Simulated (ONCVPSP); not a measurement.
## Logarithmic derivatives: rhenium, ONCV

ONCVPSP 4.0.1 input, shortened (lines: element, Z, core and valence counts, functional; n l f; lmax; l rc ep ncon nbas qcut; lloc lpopt rc5 dvloc0; l nproj debl; icmod fcfact rcfact), PW91, fully relativistic:

```
  Re 75.00    9    5  -109134      upf
    1    0    2.00
    2    0    2.00
    2    1    6.00
    3    0    2.00
    3    1    6.00
    3    2   10.00
    4    0    2.00
    4    1    6.00
    4    2   10.00
    4    3   13.50
    5    0    2.00
    5    1    6.00
    5    2    5.50
    6    0    2.00
    3
    0    1.70    0.00    4    9    5.40
    1    1.20    0.00    4    8    7.30
    2    2.55    0.00    3    8    5.60
    3    0.80    0.00    4    9   18.10
    3    5    0.80    0.00
    0    2    0.50
    1    2    0.50
    2    3    1.90
    3    0    1.70
    3    6.00    1.65
```

Open shells are filled in proportion to 2j + 1.

In the p channel the program set the typed energies aside and used -1.668, 0.250 Ha (j = l + 1/2; the other j can differ).

The phase is arctan(r·R′/R) of the radial function R(r), unwrapped; energies in Ha, scanned from -5 to 5 Ha. A pole is an energy at which the radial function vanishes at the test radius. The pseudo phase is shifted by a multiple of π to meet the all-electron one at the reference energy, and phase errors are pseudo minus all-electron; the curves can meet again beyond the range given. Levels narrower than the energy grid can be missing from the lists of poles.

```tsv
channel	radius (bohr)	reference energy (Ha)	poles, all-electron	poles, pseudo	unbroken range about the reference energy with phases within 0.05 rad	phase error 1 Ha above the reference energy (rad)
s	1.73	-0.22	-2.86	-2.86, 3.69	below 3.0	-0.009
p3/2	1.22	-1.67	3.14	3.13	the whole range	-0.000
p1/2	1.22	-2.08	1.78	1.78	the whole range	-0.000
d5/2	2.58	-0.20	0.08, 3.41	0.08, 3.41	the whole range	+0.000
d3/2	2.58	-0.24	0.01, 3.32	0.01, 3.32	the whole range	+0.000
f7/2	0.81	-1.68	0.69	1.02	-3.3 to 2.0	+0.000
f5/2	0.81	-1.78	0.53	1.02	-2.7 to 1.2	+0.021
```

Note: ghosts flagged at negative energy: s at -828.8 eV, p3/2 at -387.7 eV, d5/2 at -209.4 eV, p1/2 at -304.5 eV, d3/2 at -175.1 eV; GHOST(+) flagged for s at 98.7 eV. A true bound ghost makes a file unfit for plane-wave use. The potential misses its own reference levels by up to 1.5 eV, so it is not fit for use.

Phases in the p3/2 channel:

```
E (Ha)  all-electron  pseudo
 -4.96         0.847   0.846
 -4.48         0.695   0.694
 -4.00         0.473   0.472
 -3.52         0.158   0.157
 -3.04        -0.227  -0.227
 -2.56        -0.589  -0.589
 -2.08        -0.860  -0.860
 -1.60        -1.048  -1.048
 -1.12        -1.177  -1.177
 -0.64        -1.269  -1.269
 -0.16        -1.338  -1.338
  0.32        -1.392  -1.392
  0.80        -1.435  -1.435
  1.28        -1.471  -1.471
  1.76        -1.501  -1.501
  2.24        -1.528  -1.528
  2.72        -1.552  -1.552
  3.20        -1.573  -1.574
  3.68        -1.594  -1.595
  4.16        -1.614  -1.615
  4.64        -1.633  -1.635
```

Timing: the ONCVPSP run behind this took 11 s of wall time on one thread (processor not recorded).
